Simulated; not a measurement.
All-electron atom: Tl3+ in [Xe] 4f14 5d10. Method: scalar-relativistic Kohn-Sham, PBE, spin-polarised, spherical densities, point nucleus; computed with a radial shooting solver on a logarithmic mesh with Libxc functionals.

Radial electron density D(r) = 4 pi r^2 rho(r):

| r (bohr) | D(r) (e/bohr) |
|---|---|
| 0.003153 | 52.49 |
| 0.004239 | 70.78 |
| 0.005699 | 89.89 |
| 0.007662 | 105.6 |
| 0.0103 | 112.9 |
| 0.01385 | 109.4 |
| 0.01862 | 101.2 |
| 0.02503 | 103.5 |
| 0.03366 | 125.8 |
| 0.04525 | 150.6 |
| 0.06084 | 145.5 |
| 0.0818 | 121.7 |
| 0.11 | 128.9 |
| 0.1479 | 142.0 |
| 0.1988 | 103.1 |
| 0.2673 | 80.35 |
| 0.3565 | 95.00 |
| 0.4793 | 69.78 |
| 0.6444 | 34.00 |
| 0.8663 | 24.32 |
| 1.165 | 17.20 |
| 1.566 | 7.746 |
| 2.105 | 2.186 |
| 2.831 | 0.3488 |
| 3.806 | 0.02408 |
| 5.117 | 0.0004946 |

D(r) has 4 maxima, at r = 0.0108, 0.0502, 0.140, 0.359 bohr, and minima at 0.0210, 0.0900, 0.255 bohr, inside which lie 1.88, 11.01, 29.97 electrons.

Timing: the run behind this needed 0.32 s on one thread (processor not recorded).
